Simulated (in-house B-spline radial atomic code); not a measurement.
Mt⁴⁺. Computed with a B-spline radial atomic code. Model: all-electron spherical atom, spin shells full or empty, radial basis limit, no spin-orbit coupling, Breit or QED, empty-state partial waves extrapolated as (l+1/2)^-4, RPA, G0W0 and static COHSEX of the highest shell as one setting changes (uncorrelated shells keep exact exchange).

Without the two-electron picture change, core correlation of heavy ions comes too large.

Given: element Mt; charge 4; filled core Rn; hamiltonian one-electron scalar X2C; mean-field start LDA VWN5; highest l of empty states 9; nuclear rms radius 6.0196 fm; highest mean-field shell 6d up.

Shell: 5f 7 7, 6d 5 0 (electrons up and down).

```tsv
lowest nl shells left uncorrelated	RPA correlation energy (hartree)	G0W0 level (eV)	G0W0 minus most complete (meV)	COHSEX level (eV)	linearised minus solved G0W0 (meV)
0	-10.293	-54.598	0	-57.168	920.4
1	-9.8778	-54.598	0	-57.168	920.4
2	-9.6253	-54.598	0.2	-57.168	920.4
3	-8.9236	-54.597	0.6	-57.17	920.4
4	?	?	?	?	?
5	-8.0448	-54.596	1.6	-57.169	920.4
6	-6.9108	-54.594	3.6	-57.164	920.3
7	-6.7175	-54.594	3.7	-57.163	920.3
8	-6.1257	-54.594	4	-57.162	920.3
9	-5.0719	-54.602	-4.2	-57.178	920.3
10	-3.5365	-54.572	25.7	-57.112	919.1
11	?	?	?	?	?
12	-2.881	-54.579	18.6	-57.132	919.3
13	-1.9756	-54.612	-13.7	-57.177	926.2
14	-1.7836	-54.611	-13.1	-57.198	941.7
15	-1.1632	-54.951	-352.7	-57.417	1047
16	-0.14198	-54.416	181.7	-56.306	1066.8
```

**Question.** What follows for lowest nl shells left uncorrelated = 4?

**Answer.** RPA correlation energy -8.7114 hartree; G0W0 level -54.597 eV; G0W0 minus most complete 0.9 meV; COHSEX level -57.169 eV; linearised minus solved G0W0 920.4 meV.

**Question.** What follows for lowest nl shells left uncorrelated = 11?

**Answer.** RPA correlation energy -3.3825 hartree; G0W0 level -54.573 eV; G0W0 minus most complete 25.2 meV; COHSEX level -57.114 eV; linearised minus solved G0W0 919.1 meV.

Time and hardware: 17 timed runs behind this took 1.5 to 14 s of wall time each (median 7 s), on one thread of Arm Neoverse V1. The hosts were shared with other jobs.
